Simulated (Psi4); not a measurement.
C$_{3}$H$_{7}$O (SMILES CC(C)=[OH+]), charge +1, singlet, at a GFN2-xTB geometry. Base run: B3LYP/aug-cc-pVDZ run with Psi4.

The Psi4 input:
```
memory 2 GB

molecule {
1 1
  O    -0.12196456   -0.11943116    1.32799784
  C    -0.00798184   -0.01099008    0.06880575
  C     0.07373480    1.28361169   -0.60229975
  C     0.04849087   -1.25339967   -0.69585394
  H    -0.32280816    2.10426178   -0.00494255
  H     0.33273813   -2.09663446   -0.06823236
  H    -0.40234208    1.26246429   -1.58195675
  H     1.13051027    1.50223461   -0.79778580
  H     0.69259699   -1.16845430   -1.56935464
  H    -0.95587967   -1.46687807   -1.07995797
  H    -0.18456204    0.70312382    1.85433503
}

set basis aug-cc-pvdz

energy('b3lyp')
print_variables()
```

The base run was repeated with changes; each row names its change, and settings that it needs were set with it.

```csv
change,ΔE vs base (µEh),basis functions,orbitals kept,SCF cycles
base,0.0,155,155,8
s_tolerance = 1e-2 (with s_orthogonalization canonical),(withheld),155,(withheld),8
s_tolerance = 1e-4 (with s_orthogonalization canonical),389,155,152,8
s_orthogonalization = partialcholesky,0.0,155,155,8
s_tolerance = 1e-6 (with s_orthogonalization canonical),0.0,155,155,8
s_orthogonalization = symmetric,0.0,155,155,8
s_tolerance = 1e-5 (with s_orthogonalization canonical),0.0,155,155,8
puream = off,-3038,163,163,8
s_tolerance = 1e-3 (with s_orthogonalization canonical),(withheld),155,(withheld),8
```

### Question
Fill in the missing entries.

### Answer

- s_tolerance = 1e-2 (with s_orthogonalization canonical), ΔE vs base (µEh): 9674
- s_tolerance = 1e-2 (with s_orthogonalization canonical), orbitals kept: 130
- s_tolerance = 1e-3 (with s_orthogonalization canonical), ΔE vs base (µEh): 2570
- s_tolerance = 1e-3 (with s_orthogonalization canonical), orbitals kept: 144
